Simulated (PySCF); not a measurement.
A species of formula C3H9AlS has this rotational fingerprint, computed with PBE0-D3(BJ)/def2-SVP geometry optimisation, gas phase (PySCF 2.14.0):

```
Rotational constants : A = 7008, B = 1412, C = 1286 MHz
Dipole components    : |μa| = 0.09 D, |μb| = 0.92 D, |μc| = 0.26 D
Inertial defect      : -37.03 u·Å²
κ                    : -0.96
```

Question: Which candidate fits, each taken in the one conformer that was computed?
A. `[CH3:1][CH:2]([CH3:3])[S:4][AlH2:5]` with C1–C2–S4–Al5 134°, C2–S4–Al5–H -2° and 179°
B. `[CH3:1][CH2:2][S:3][AlH:4][CH3:5]` with C1–C2–S3–Al4 89°, C2–S3–Al4–C5 -178°

Answer: B. It is CC[S][AlH][CH3], a near-prolate asymmetric top, point group C1. The candidates at the same level (rigid rotor, commonest isotopes):

```
         SMILES  A (MHz)  B (MHz)  C (MHz)  μa (D)  μb (D)  μc (D)  Δ (u·Å²)  point group                        rotor
 CC(C)[S][AlH2]     5374     1689     1558    1.00    0.73    1.03    -68.97           C1  near-prolate asymmetric top
CC[S][AlH][CH3]     7008     1412     1286    0.09    0.92    0.26    -37.03           C1  near-prolate asymmetric top
```

`CC(C)[S][AlH2]` has A 23 % too low. No structure here is proved a minimum.

Timing: of two timed runs behind this (PBE0-D3(BJ)/def2-SVP geometry optimisation; inputs of 14 atoms), the shorter took 29 s of wall time and the longer 82 s, on one thread of Arm Neoverse V1. The hosts were shared, so the times are rough.
